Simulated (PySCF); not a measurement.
Species: C₅H₉F₃P₂.
Geometry (GFN2-xTB, Å), atoms numbered from 1 in this order:
```
atom  x, y, z in Å
F1     1.3417    2.8817   -0.8374
C2     0.2894    2.1679   -0.4101
F3    -0.7956    2.6550   -1.0263
F4     0.1464    2.4469    0.8980
P5     0.5197    0.3226   -0.7799
C6     1.9294    0.1090    0.4077
P7     2.4954   -1.6671    0.5363
C8    -0.8768   -0.2245    0.2680
C9    -1.5669   -1.5150   -0.0849
C10   -2.2506   -0.2187   -0.3498
H11    2.7796    0.6968    0.0428
H12    1.6696    0.4749    1.4076
H13    1.2214   -2.2018    0.7419
H14    2.4264   -1.9203   -0.8355
H15   -0.7946    0.0310    1.3210
H16   -1.9205   -2.1350    0.7254
H17   -1.1989   -2.0745   -0.9330
H18   -3.0796    0.0728    0.2766
H19   -2.3451    0.1074   -1.3757
```

NICS is the negative of the GIAO shielding at a point without a nucleus: at the ring centre (0) and 1 Å above and below it (1); zz is the component along the ring normal. Level: GIAO PBE0/pcSseg-1 (PySCF, non-relativistic, gas phase) on the GFN2-xTB geometry, one conformer.

Ring bond lengths (Å), with Mayer bond orders in brackets: C8–C9 1.505 (0.94), C9–C10 1.489 (0.99), C10–C8 1.506 (0.94).

Question: What do the NICS probes read (ppm)?

Answer: 
```csv
ring,type,NICS(0),"NICS(1), two faces","NICS(1)zz, two faces",rms pucker (Å),"centre to ring atoms, mean (Å)"
C8–C9–C10,3-membered carbocycle; formal bonds all single,-44.0,-8.5 / -8.7,-23.6 / -21.9,0.00,0.87
```

Question: What can be read from them?

Answer: 
- C8–C9–C10: mean NICS(1)zz -22.8 ppm, shielded. C8, C9, C10 have four or more neighbours; no verdict on aromaticity is drawn. NICS(0) lies 35 ppm below the mean NICS(1).

Question: What is the mean of the two in-plane components of NICS at the first NICS(1) probe listed for ring C8–C9–C10, 1 Å off the ring?

Answer: The isotropic value is a third of the trace: (3 × -8.5 − (-23.6))/2 = -0.9 ppm.

Question: List the ring angles and the Hirshfeld charges of the ring atoms.

Answer: 
- C8–C9–C10: C8 59.3° (-0.096 e), C9 60.4° (-0.088 e), C10 60.3° (-0.086 e); sum 180.0° against 180° for a flat convex ring.

Question: How shielded are the nuclei of the rings and their hydrogens (means over atoms taken as equivalent)?

Answer: 
```
   atoms                     environment  σ isotropic (ppm)
      C8  sp3 carbon bound to phosphorus              177.0
 C9 (×2)      three-membered-ring carbon              181.1
     H15                methine hydrogen              30.89
H16 (×2)              methylene hydrogen              30.75
H17 (×2)              methylene hydrogen              31.10
```

The run took 41 s of wall time on Arm Neoverse V2, one thread, shared host. This is the whole shielding run at PBE0/pcSseg-1, SCF included.
